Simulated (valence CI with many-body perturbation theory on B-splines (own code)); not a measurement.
E1 transitions of Lv CIII

Method: configuration interaction combined with many-body perturbation theory (CI+MBPT): four valence electrons over a frozen Dirac-Fock core [Ne], radial functions for each j: 11 s, 11 p, 9 d, 7 f, 5 g, 2 h, 1 i, with the one-electron correlation potential Σ1 (screened to all orders), the two-electron term Σ2, the three-electron term Σ3, Breit, model QED; selected single and double excitations, second order for the rest (own B-spline code, finite nucleus).

The last digits are not significant, and no measured levels were compared; by estimate large intervals hold to a few tenths of a per cent, small ones and those within an open d or f shell to about a per cent. The start configuration was taken from a lighter ion of the sequence.

Lines 51 to 100 of 243 in falling wavelength, among levels below 666.84 Ry, chosen from the strongest by gf and those to the six lowest levels. Wavelengths and rates use the calculated energies. Electric multipoles are in the length gauge, E1 and E2 with the static RPA response of the core. Weak lines are less certain than strong ones. Lines between different terms over intervals too small for the method are left out, as are lines whose strength nearly cancels. Where a level lies close to another of its J and parity, the split of strength between their lines is uncertain. The highest levels of a list are the least certain.

Levels are named by their leading jj configuration (3d3/2^4 stands for four electrons in 3d with j = 3/2), which in mixed levels can hold well under half, so a name can repeat and another be missing. Letters in brackets count levels of one name in rising energy.

```tsv
λ vac (Å)	Upper	Lower	A (s⁻¹)	S (a.u.)
11.77	(3s^2 3p1/2 3d5/2) J=2	(3s^2 3p1/2 3p3/2) J=2	5.11e+11	2.06e-03
11.76	(3s 3p1/2 3p3/2 3d5/2) J=3 [b]	(3s 3p1/2 3p3/2^2) J=3	3.03e+12	1.70e-02
11.74	(3s 3p1/2 3p3/2 3d5/2) J=2 [a]	(3s 3p1/2 3p3/2^2) J=2 [a]	2.78e+12	1.11e-02
11.74	(3s 3p1/2^2 3d5/2) J=2	(3s 3p1/2^2 3p3/2) J=1	2.90e+12	1.16e-02
11.71	(3s^2 3p1/2 3d5/2) J=3	(3s^2 3p1/2 3p3/2) J=2	4.01e+12	2.22e-02
11.67	(3s 3p1/2 3p3/2 3d5/2) J=2 [d]	(3s 3p1/2 3p3/2^2) J=1 [b]	4.96e+12	1.95e-02
11.67	(3s^2 3p3/2 3d5/2) J=1	(3s^2 3p3/2^2) J=0	4.29e+12	1.01e-02
11.67	(3s^2 3d3/2 3d5/2) J=2	(3s^2 3p3/2 3d3/2) J=2	1.63e+12	6.39e-03
11.66	(3s^2 3d3/2 3d5/2) J=2	(3s^2 3p3/2 3d3/2) J=1	2.91e+12	1.14e-02
11.65	(3s 3p1/2 3p3/2 3d5/2) J=4 [b]	(3s 3p1/2 3p3/2^2) J=3	2.93e+12	2.06e-02
11.63	(3s^2 3p1/2 3d5/2) J=2	(3s^2 3p1/2 3p3/2) J=1	4.06e+12	1.58e-02
11.62	(3s 3p1/2 3p3/2 3d5/2) J=2 [c]	(3s 3p1/2 3p3/2^2) J=1 [a]	4.24e+12	1.64e-02
11.62	(3s 3p1/2^2 3d5/2) J=3	(3s 3p1/2^2 3p3/2) J=2	3.87e+12	2.09e-02
11.61	(3s^2 3d3/2 3d5/2) J=3	(3s^2 3p3/2 3d3/2) J=3	5.91e+11	3.20e-03
11.60	(3s 3p1/2 3p3/2 3d5/2) J=1 [c]	(3s 3p1/2 3p3/2^2) J=1 [a]	2.90e+12	6.72e-03
11.58	(3s 3p1/2 3p3/2 3d5/2) J=2 [b]	(3s 3p1/2 3p3/2^2) J=3	7.94e+11	3.04e-03
11.57	(3s^2 3d3/2 3d5/2) J=1	(3s^2 3p3/2 3d3/2) J=0	2.23e+12	5.11e-03
11.57	(3s 3p1/2 3p3/2 3d5/2) J=3 [a]	(3s 3p1/2 3p3/2^2) J=2 [a]	5.79e+12	3.10e-02
11.56	(3s 3p1/2 3p3/2 3d5/2) J=2 [c]	(3s 3p1/2 3p3/2^2) J=2 [b]	1.34e+12	5.10e-03
11.56	(3s^2 3d3/2 3d5/2) J=1	(3s^2 3p3/2 3d3/2) J=1	2.04e+12	4.66e-03
11.54	(3s 3p1/2 3p3/2 3d5/2) J=1 [b]	(3s 3p1/2 3p3/2^2) J=0	2.49e+12	5.66e-03
11.54	(3s 3p1/2 3p3/2 3d5/2) J=3 [d]	(3s 3p1/2 3p3/2^2) J=2 [b]	4.90e+12	2.60e-02
11.51	(3s^2 3p3/2 3d5/2) J=3	(3s^2 3p3/2^2) J=2	7.36e+12	3.88e-02
11.47	(3s^2 3d3/2 3d5/2) J=4	(3s^2 3p3/2 3d3/2) J=3	4.15e+12	2.78e-02
11.45	(3s 3p1/2 3p3/2 3d5/2) J=4 [c]	(3s 3p1/2 3p3/2^2) J=3	3.48e+12	2.32e-02
11.38	(3s 3p1/2 3p3/2 3d5/2) J=3 [b]	(3s 3p1/2 3p3/2^2) J=2 [a]	4.06e+11	2.07e-03
11.31	(3s 3p1/2^2 3d5/2) J=2	(3s 3p1/2^2 3p3/2) J=2	5.30e+11	1.89e-03
11.11	(3s 3p1/2 3p3/2 3d5/2) J=3 [c]	(3s 3p1/2 3p3/2^2) J=2 [a]	6.37e+11	3.02e-03
3.740	(3s^2 3p3/2^2) J=2	(3s^2 3p1/2 3d3/2) J=2	3.33e+10	4.30e-06
3.721	(3s^2 3p3/2^2) J=2	(3s 3p1/2^2 3p3/2) J=1	3.63e+11	4.62e-05
3.681	(3s^2 3p3/2^2) J=0	(3s 3p1/2^2 3p3/2) J=1	3.88e+11	9.54e-06
3.677	(3s^2 3p3/2^2) J=2	(3s 3p1/2^2 3p3/2) J=2	1.47e+11	1.80e-05
3.130	(3s 3p1/2 3p3/2 3d3/2) J=2 [a]	(3s^2 3p1/2 3d3/2) J=2	5.02e+12	3.80e-04
3.124	(3s 3p1/2 3p3/2^2) J=2 [a]	(3s^2 3p1/2 3p3/2) J=2	3.52e+11	2.65e-05
3.122	(3s 3p1/2 3p3/2 3d5/2) J=2 [a]	(3s^2 3p1/2 3d5/2) J=2	2.88e+13	2.16e-03
3.119	(3s 3p1/2 3p3/2 3d3/2) J=1 [a]	(3s^2 3p1/2 3d3/2) J=2	3.22e+12	1.45e-04
3.117	(3s 3p1/2 3p3/2 3d3/2) J=2 [a]	(3s 3p1/2^2 3p3/2) J=1	7.09e+12	5.30e-04
3.114	(3s 3p1/2 3p3/2^2) J=2 [a]	(3s^2 3p1/2 3p3/2) J=1	5.07e+13	3.78e-03
3.111	(3s 3p1/2 3p3/2 3d3/2) J=3 [a]	(3s^2 3p1/2 3d3/2) J=2	4.19e+12	4.36e-04
3.111	(3s 3p1/2 3p3/2 3d3/2) J=2 [c]	(3s^2 3p1/2 3d3/2) J=1	2.39e+13	1.77e-03
3.109	(3s 3p1/2 3p3/2 3d3/2) J=0 [a]	(3s 3p1/2^2 3p3/2) J=1	3.01e+12	4.47e-05
3.106	(3s 3p1/2 3p3/2 3d3/2) J=1 [a]	(3s 3p1/2^2 3p3/2) J=1	1.61e+10	7.16e-07
3.100	(3s 3p1/2 3p3/2 3d5/2) J=3 [b]	(3s^2 3p1/2 3d5/2) J=3	2.73e+13	2.81e-03
3.097	(3s^2 3p3/2 3d5/2) J=2 [b]	(3s 3p1/2^2 3d3/2) J=2	6.52e+12	4.78e-04
3.096	(3s 3p1/2 3p3/2^2) J=3	(3s^2 3p1/2 3p3/2) J=2	3.75e+13	3.85e-03
3.092	(3s 3p1/2 3p3/2 3d5/2) J=4 [b]	(3s^2 3p1/2 3d5/2) J=3	1.51e+13	1.98e-03
3.090	(3p1/2^2 3p3/2^2) J=2	(3s^2 3p1/2 3d3/2) J=2	4.77e+12	3.47e-04
3.087	(3s 3p1/2 3p3/2 3d5/2) J=2 [b]	(3s^2 3p1/2 3d5/2) J=3	3.18e+13	2.31e-03
3.085	(3s 3p1/2 3p3/2 3d3/2) J=2 [a]	(3s 3p1/2^2 3p3/2) J=2	1.28e+12	9.30e-05
3.080	(3s 3p1/2 3p3/2 3d3/2) J=2 [d]	(3s^2 3p1/2 3d3/2) J=1	1.37e+14	9.85e-03
```

The run behind this took 3.8 min on one thread of Arm Neoverse V1. The host was shared with other jobs.
